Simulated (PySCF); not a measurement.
**C2H6CuP: core ionisation energies**

Compound: Cu(PH3)(vinyl), C₂H₆CuP (singlet state).
Geometry (PBE0-D3(BJ)/def2-SVP, Å), atoms numbered from 1 in this order:
```
atom  x, y, z in Å
Cu1   -0.066   -0.357    0.209
P2    -0.072   -0.338    2.428
H3     1.123   -0.043    3.136
H4    -0.435   -1.505    3.151
H5    -0.921    0.575    3.107
C6    -0.063   -0.332   -1.698
C7     0.207    0.740   -2.461
H8    -0.303   -1.246   -2.269
H9     0.463    1.721   -2.038
H10    0.192    0.708   -3.561
```

Computed, not measured: delta-SCF UKS SCAN, pcX-2 on the ionised atom (unc-x2c-TZVPall on a metal), pcseg-1 elsewhere, spin-free X2C in PySCF 2.14.0. Vertical ΔSCF values, vacuum level as zero.

**Question.** Give the core binding energies atom by atom.

**Answer.** 
```
atom(s)                      environment     level  binding energy (eV)  2p1/2 (eV)  above the level's lowest (eV)  count
    Cu1         copper bonded to C and P  Cu 2p3/2               937.81      958.46                           0.00      1
     P2  phosphorus bonded to Cu and 3 H   P 2p3/2               138.00      138.89                           0.00      1
     P2  phosphorus bonded to Cu and 3 H      P 1s              2151.65           –                           0.00      1
     C6     carbon bonded to C, Cu and H      C 1s               288.42           –                           0.00      1
     C7       carbon bonded to C and 2 H      C 1s               288.87           –                          +0.45      1
```

Lowest listed C 1s: C6, bonded to C, H and Cu. Highest, 0.45 eV above it: C7, bonded to C and 2 H.

**Question.** Which effective nuclear charge Zeff reproduces each element's mean 1s value in the hydrogen-like formula E = 13.606 eV × Zeff²?

**Answer.** C (Z = 6): mean 288.6 eV, Zeff = 4.61, Z − Zeff = 1.39; P (Z = 15): mean 2151.6 eV, Zeff = 12.58, Z − Zeff = 2.42. Means run over the listed sites, weighted by atom count.

The unrestricted hole states depart most from a pure doublet (⟨S²⟩ = 0.75; over 0.85 named) for C 1s of C6 (0.86), which makes this value less certain. Spin–orbit and ligand-field terms were added within each 2p shell after the spin-free SCF. 2p1/2 minus 2p3/2 (ligand field included): Cu 20.65 eV, P 0.89 eV. Satellites of the metal's 2p lines aren't described. Geometry: PBE0-D3(BJ)/def2-SVP; no solvent, vibrations or thermal averaging. Metal 2p energies of this one-determinant scheme are less reliable than its 1s energies.

Cost: the PySCF run behind this (10 atoms in its input) needed 37 s of wall time on one thread of Arm Neoverse V1, with a peak memory of 0.54 GiB. The host was shared, so the time is rough.
